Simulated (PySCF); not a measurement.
Isomers of C6H13ClOSi, mass 164.042 u with the commonest isotopes. The calculation used PBE0/pcSseg-1 in PySCF (dipole) on a GFN2-xTB geometry, gas phase. One conformer each, none proved a minimum here; rigid rotors.

Task: Order these by rotational constant A, largest first.
A. `[CH3:1][CH2:2][C@@H:3]1[CH2:4][SiH2:5][C@H:6]([Cl:7])[CH2:8][O:9]1` with C1–C2–C3–C4 -174°, C2–C3–C4–Si5 -177°, C3–C4–Si5–C6 40°, C4–Si5–C6–Cl7 82°, Si5–C6–C8–O9 52°
B. `[CH2:1]=[CH:2][SiH2:3][C@@:4]([CH3:5])([Cl:6])[CH2:7][O:8][CH3:9]` with C1–C2–Si3–C4 -128°, C2–Si3–C4–C5 172°, Si3–C4–C7–O8 40°, C4–C7–O8–C9 -168°
C. `[CH2:1]=[C:2]([O:3][CH3:4])[Si@H:5]([Cl:6])[CH2:7][CH2:8][CH3:9]` with C1–C2–O3–C4 0°, C1–C2–Si5–Cl6 -6°, C2–Si5–C7–C8 -161°, Si5–C7–C8–C9 -63°
D. `[CH2:1]=[CH:2][C@@H:3]([Cl:4])[Si@@H:5]([OH:6])[CH2:7][CH2:8][CH3:9]` with C1–C2–C3–Cl4 130°, C2–C3–Si5–O6 -177°, C3–Si5–O6–H 47°, C3–Si5–C7–C8 -176°, Si5–C7–C8–C9 178°

Result: A (1932 MHz), C (1645 MHz), D (1451 MHz), B (1347 MHz).

Task: Order these by radius of gyration √(Σ m r²/M), largest first.
A. `[CH2:1]=[CH:2][SiH2:3][C@@:4]([CH3:5])([Cl:6])[CH2:7][O:8][CH3:9]` with C1–C2–Si3–C4 -128°, C2–Si3–C4–C5 172°, Si3–C4–C7–O8 40°, C4–C7–O8–C9 -168°
B. `[CH3:1][CH2:2][C@@H:3]1[CH2:4][SiH2:5][C@H:6]([Cl:7])[CH2:8][O:9]1` with C1–C2–C3–C4 -174°, C2–C3–C4–Si5 -177°, C3–C4–Si5–C6 40°, C4–Si5–C6–Cl7 82°, Si5–C6–C8–O9 52°
C. `[CH2:1]=[C:2]([O:3][CH3:4])[Si@H:5]([Cl:6])[CH2:7][CH2:8][CH3:9]` with C1–C2–O3–C4 0°, C1–C2–Si5–Cl6 -6°, C2–Si5–C7–C8 -161°, Si5–C7–C8–C9 -63°
D. `[CH2:1]=[CH:2][C@@H:3]([Cl:4])[Si@@H:5]([OH:6])[CH2:7][CH2:8][CH3:9]` with C1–C2–C3–Cl4 130°, C2–C3–Si5–O6 -177°, C3–Si5–O6–H 47°, C3–Si5–C7–C8 -176°, Si5–C7–C8–C9 178°

Result: D (2.501 Å), C (2.471 Å), B (2.304 Å), A (2.222 Å).

Task: Order these by out-of-plane moment Σ m c² = (Ia + Ib − Ic)/2, largest first.
A. `[CH2:1]=[CH:2][SiH2:3][C@@:4]([CH3:5])([Cl:6])[CH2:7][O:8][CH3:9]` with C1–C2–Si3–C4 -128°, C2–Si3–C4–C5 172°, Si3–C4–C7–O8 40°, C4–C7–O8–C9 -168°
B. `[CH2:1]=[C:2]([O:3][CH3:4])[Si@H:5]([Cl:6])[CH2:7][CH2:8][CH3:9]` with C1–C2–O3–C4 0°, C1–C2–Si5–Cl6 -6°, C2–Si5–C7–C8 -161°, Si5–C7–C8–C9 -63°
C. `[CH3:1][CH2:2][C@@H:3]1[CH2:4][SiH2:5][C@H:6]([Cl:7])[CH2:8][O:9]1` with C1–C2–C3–C4 -174°, C2–C3–C4–Si5 -177°, C3–C4–Si5–C6 40°, C4–Si5–C6–Cl7 82°, Si5–C6–C8–O9 52°
D. `[CH2:1]=[CH:2][C@@H:3]([Cl:4])[Si@@H:5]([OH:6])[CH2:7][CH2:8][CH3:9]` with C1–C2–C3–Cl4 130°, C2–C3–Si5–O6 -177°, C3–Si5–O6–H 47°, C3–Si5–C7–C8 -176°, Si5–C7–C8–C9 178°

Result: D (133.06 u·Å²), A (109.49 u·Å²), C (71.73 u·Å²), B (23.42 u·Å²).

| SMILES | point group | Ia (u·Å²) | Ib (u·Å²) | Ic (u·Å²) | κ | μa (D) | μb (D) | μc (D) |
| --- | --- | --- | --- | --- | --- | --- | --- | --- |
| C=C[C@@H](Cl)[Si@@H](O)CCC | C1 | 348.23 | 810.92 | 893.03 | -0.87 | 0.25 | 0.99 | 0.01 |
| C=C(OC)[Si@H](Cl)CCC | C1 | 307.20 | 717.64 | 978.01 | -0.67 | 1.61 | 1.65 | 0.36 |
| CC[C@@H]1C[SiH2][C@H](Cl)CO1 | C1 | 261.57 | 681.09 | 799.20 | -0.83 | 1.04 | 1.72 | 1.65 |
| C=C[SiH2][C@@](C)(Cl)COC | C1 | 375.08 | 543.99 | 700.08 | -0.34 | 1.93 | 1.84 | 0.36 |

Time and hardware: 4 timed runs behind this (PBE0/pcSseg-1 NMR shielding; inputs of 22 atoms) needed 61 to 92 s of wall time each, on one thread of various Arm Neoverse and Intel Xeon processors. The hosts were shared with other jobs.
